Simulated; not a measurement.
One change: `C[Si](C)(C)[CH2][Ga]([F])[F]` becomes `C[Si](C)(C)[CH2][In]([Cl])[Cl]`.

PBE0-D4/def2-TZVP geometries, multiplicity 1. Each molecule was computed in one conformer, which needn't be the lowest.

Elements past krypton have def2 core potentials. Scalar relativity is left out up to krypton.

```tsv
property	`C[Si](C)(C)[CH2][Ga]([F])[F]`
HOMO–LUMO gap (PBE/def2-TZVPP) / eV	5.67
HOMO energy (PBE0/def2-TZVPP) / eV	-8.57
HOMO energy (B3LYP/def2-TZVPP) / eV	-8.38
size of the dipole moment (PBE/def2-TZVPP) / D	4.00
LUMO energy (ωB97M-V/def2-TZVPP) / eV	0.97
LUMO energy (B3LYP/def2-TZVPP) / eV	-1.07
```

(1) What does the change do to each property? (An estimate is asked.)

Results:

(1) The program gave:
| property | `C[Si](C)(C)[CH2][In]([Cl])[Cl]` | shift |
| --- | --- | --- |
| HOMO–LUMO gap (PBE/def2-TZVPP) / eV | 4.49 | -1.18 |
| HOMO energy (PBE0/def2-TZVPP) / eV | -8.10 | 0.47 |
| HOMO energy (B3LYP/def2-TZVPP) / eV | -7.88 | 0.50 |
| size of the dipole moment (PBE/def2-TZVPP) / D | 4.32 | 0.32 |
| LUMO energy (ωB97M-V/def2-TZVPP) / eV | 0.10 | -0.87 |
| LUMO energy (B3LYP/def2-TZVPP) / eV | -1.88 | -0.81 |

With PBE0 the HOMO rises by 0.47 eV and the LUMO falls by 0.88 eV, so the gap narrows by about 1.35 eV. PBE moves the HOMO by 0.37 eV and ωB97M-V by 0.56 eV. Dipoles are sizes alone; their direction can turn.

Positive LUMOs are unbound, so they and the gaps depend on the basis.

B3LYP here is the variant with VWN-RPA as its local correlation; programs differ in this.

Wall-clock times of runs on species here (19 atoms): PBE0-D4/def2-TZVPP single point (2 runs), 4.2 to 8.5 s each; B97M-V/def2-TZVPP single point (2 runs), 5.5 to 7.5 s each; wB97M-V/def2-TZVPP single point (2 runs), 9.5 to 13 s each; PBE0-D4/def2-TZVP relaxation (2 runs), 47 s to 1.8 min each. They ran on one NVIDIA H100 GPU, with 4 threads of AMD EPYC 7R13. The hosts and some GPUs were shared, so the times are rough. The program was a development build.
